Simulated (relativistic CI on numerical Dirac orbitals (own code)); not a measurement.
# Forbidden transitions in Sg71+

Computed by Dirac-Coulomb-Breit CI, separate exchange-only KLI orbitals for each configuration, model QED (radiative potential, 1s self-energy scaled to tabulated hydrogen-like ionisation energies), unscaled Slater integrals (own radial code, finite nucleus).

Configurations in the expansion (outside the closed core [Ar] 3d10): 4s2.4p5, 4s2.4p4.4d, 4s.4p6, 4s2.4p4.4f, 4s.4p5.4d, 4s.4p5.4f, 4s2.4p3.4d.4f, 4s.4p4.4d2, 4p6.4d, 4p6.4f, 4s.4p4.4f2, 4s2.4p4.5s, 4p5.4d.4f, 4s2.4p3.4f.5s, 4s2.4p4.5p, 4s.4p4.4d.5s, 4p6.5s, 4s2.4p4.5d, 4s.4p5.5s, 4s2.4p4.5f, 4s2.4p4.5g, 4s.4p5.5p, 4p5.4f.5s, 4s.4p5.5d, 4s2.4p4.6s, 4s.4p5.5f, 4s2.4p4.6p, 4s2.4p3.4d2, 4s2.4p2.4d3, 4s2.4p2.4d2.4f, 4s.4p3.4d3, 4s.4p3.4d2.4f, 4s2.4p2.4d2.5s, 4p5.4d2, 4p4.4d3, 4p4.4d2.4f, 4p4.4d2.5s, 4p5.4d.5s, 4p4.4d.4f.5s, 4p4.4d.5s2, 4s2.4p3.5s2, 4s2.4p2.4d.5s2, 4s2.4p2.4f.5s2, 4s.4p3.4d.5s2, 4s.4p3.4f.5s2. Double excitations out of closed p, d and f shells are left out; levels of such configurations are missing from the list, as are those of other unlisted configurations, and high levels can miss mixing partners. These lack a partner that the ground configuration has and come out too high: 4s2.4p4.5p, 4s2.4p4.5d, 4s.4p5.5s, 4s2.4p4.5f, 4s2.4p4.5g.

| λ vac (Å) | Lower | Upper | Type | A (s⁻¹) | E lower (10³ cm⁻¹) | E upper (10³ cm⁻¹) |
| --- | --- | --- | --- | --- | --- | --- |
| 18.006 | 4s2.4p4.4d 4F_9/2 [8] | 4s2.4p4.4d 2F_7/2 [106] | M1 | 8.84e+08 | 3216.5 | 8770.2 |
| 18.250 | 4s2.4p4.4d 2F_7/2 [7] | 4s2.4p4.4d 2F_5/2 [104] | M1 | 1.61e+09 | 3204.4 | 8684.0 |
| 18.307 | 4s2.4p4.4d 4F_9/2 [8] | 4s2.4p4.4d 2G_9/2 [103] | M1 | 1.01e+09 | 3216.5 | 8678.9 |
| 18.394 | 4s2.4p4.4d 4D_5/2 [3] | 4s2.4p4.4d 2G_7/2 [60] | E2 | 1.60e+08 | 2221.0 | 7657.7 |
| 18.394 | 4s2.4p4.4d 4D_5/2 [3] | 4s2.4p4.4d 2G_7/2 [60] | M1 | 1.71e+08 | 2221.0 | 7657.7 |
| 18.411 | 4s2.4p5 2P°_3/2 [1] | 4s2.4p5 2P°_1/2 [18] | E2 | 6.48e+08 | 0.0 | 5431.6 |
| 18.411 | 4s2.4p5 2P°_3/2 [1] | 4s2.4p5 2P°_1/2 [18] | M1 | 2.43e+09 | 0.0 | 5431.6 |
| 18.443 | 4s2.4p4.4d 2F_7/2 [5] | 4s2.4p4.4d 2G_7/2 [60] | E2 | 2.88e+08 | 2235.7 | 7657.7 |
| 18.443 | 4s2.4p4.4d 2F_7/2 [5] | 4s2.4p4.4d 2G_7/2 [60] | M1 | 1.04e+09 | 2235.7 | 7657.7 |
| 18.515 | 4s2.4p3.4d2 2H°_11/2 [25] | 4s2.4p3.4d2 2I°_13/2 [216] | E2 | 2.99e+08 | 5560.4 | 10961.4 |
| 18.515 | 4s2.4p3.4d2 2H°_11/2 [25] | 4s2.4p3.4d2 2I°_13/2 [216] | M1 | 4.01e+08 | 5560.4 | 10961.4 |
| 18.529 | 4s2.4p4.4d 2F_7/2 [7] | 4s2.4p4.4d 4D_7/2 [100] | M1 | 7.72e+08 | 3204.4 | 8601.4 |
| 18.553 | 4s2.4p4.4d 4D_5/2 [3] | 4s2.4p4.4d 4F_3/2 [58] | M1 | 1.72e+09 | 2221.0 | 7611.0 |
| 18.571 | 4s2.4p4.4d 4F_9/2 [8] | 4s2.4p4.4d 4D_7/2 [100] | E2 | 2.77e+08 | 3216.5 | 8601.4 |
| 18.571 | 4s2.4p4.4d 4F_9/2 [8] | 4s2.4p4.4d 4D_7/2 [100] | M1 | 9.74e+08 | 3216.5 | 8601.4 |
| 18.608 | 4s2.4p4.4d 2P_1/2 [9] | 4s2.4p4.4d 2P_3/2 [102] | M1 | 1.09e+09 | 3280.7 | 8654.8 |
| 18.786 | 4s2.4p4.4d 2D_5/2 [10] | 4s2.4p4.4d 2D_5/2 [105] | M1 | 7.38e+08 | 3394.7 | 8717.9 |
| 18.906 | 4s2.4p4.4d 2D_5/2 [10] | 4s2.4p4.4d 2F_5/2 [104] | M1 | 7.78e+08 | 3394.7 | 8684.0 |
| 19.059 | 4s2.4p4.4d 2P_3/2 [11] | 4s2.4p4.4d 2D_5/2 [105] | M1 | 7.30e+08 | 3470.9 | 8717.9 |
| 19.667 | 4s2.4p4.4d 2D_5/2 [12] | 4s2.4p4.4d 4D_7/2 [100] | M1 | 6.89e+08 | 3516.6 | 8601.4 |

Terms are leading LS components. Brackets give the number of a level in order of energy, since labels repeat. The list gives strong lines, with weight on those to low levels, among the lowest 400 of 9441 levels, so that lines to higher ones, which can be the strongest, are missing. Levels whose partners in the same complex of configurations lie outside the list can be far off, and so can their lines. Rates are taken at the computed energies, electric ones in the length gauge.

At this charge energies of transitions that change n are usually good to better than 1 %, and those within a shell (Δn = 0) to a few per cent.

LS names give the leading component of a level, which can be under half, so a name can repeat, a term be missing and a line seem to break the LS rules.

Cost: the run behind this took 12 s of wall time on one thread of Intel Xeon 6975P-C (Granite Rapids). The host was shared with other jobs, which can slow a run.
